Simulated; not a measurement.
Results of a calculation; reference values are marked as such.
All-electron atom: neutral berkelium in [Rn] 5f9 7s2. Code: a radial shooting solver on a logarithmic mesh with Libxc functionals. Model: scalar-relativistic Kohn-Sham, BLYP, spin-polarised, spherical densities, finite nucleus; open shells are filled with parallel spins first (spin-orbit coupling, left out, can overturn this in heavy ions); Fermi nuclear charge, rms radius 5.82 fm (estimated from 0.836 A^(1/3) + 0.57 fm).

Normalised radial functions P(r) = r R(r), r in bohr:

r	6s down	7s up	5f down
0.003051	0.1330	0.0390	0.0000
0.004931	0.1401	0.0411	0.0000
0.007969	0.1109	0.0326	0.0001
0.01298	0.0191	0.0056	0.0004
0.02098	-0.1238	-0.0364	0.0024
0.03418	-0.2075	-0.0609	0.0119
0.05523	-0.0343	-0.0100	0.0495
0.08998	0.2766	0.0812	0.1661
0.1454	0.0353	0.0098	0.3794
0.235	-0.4018	-0.1173	0.4765
0.3828	0.3131	0.0951	0.0366
0.6186	0.3213	0.0788	-0.7134
1.008	-0.9088	-0.2576	-0.9291
1.629	-0.7932	0.0291	-0.6001
2.653	-0.1691	0.5143	-0.2597
4.288	-0.0086	0.4944	-0.0888
6.929	-0.0001	0.1881	-0.0225
11.29	0.0000	0.0229	-0.0032

6s down: eigenvalue -52.576 eV, 5 radial nodes at r = 0.0139, 0.0581, 0.150, 0.327, 0.702 bohr, <r> = 1.34 bohr, 90 % of the charge inside 1.90 bohr. 7s up: eigenvalue -3.943 eV, 6 radial nodes at r = 0.0139, 0.0580, 0.149, 0.326, 0.685, 1.59 bohr, <r> = 3.94 bohr, 90 % of the charge inside 5.86 bohr. 5f down: eigenvalue -1.798 eV, 1 radial node at r = 0.392 bohr, <r> = 1.30 bohr, 90 % of the charge inside 2.17 bohr.

The run behind this took 3 s of wall time on one thread (processor not recorded).
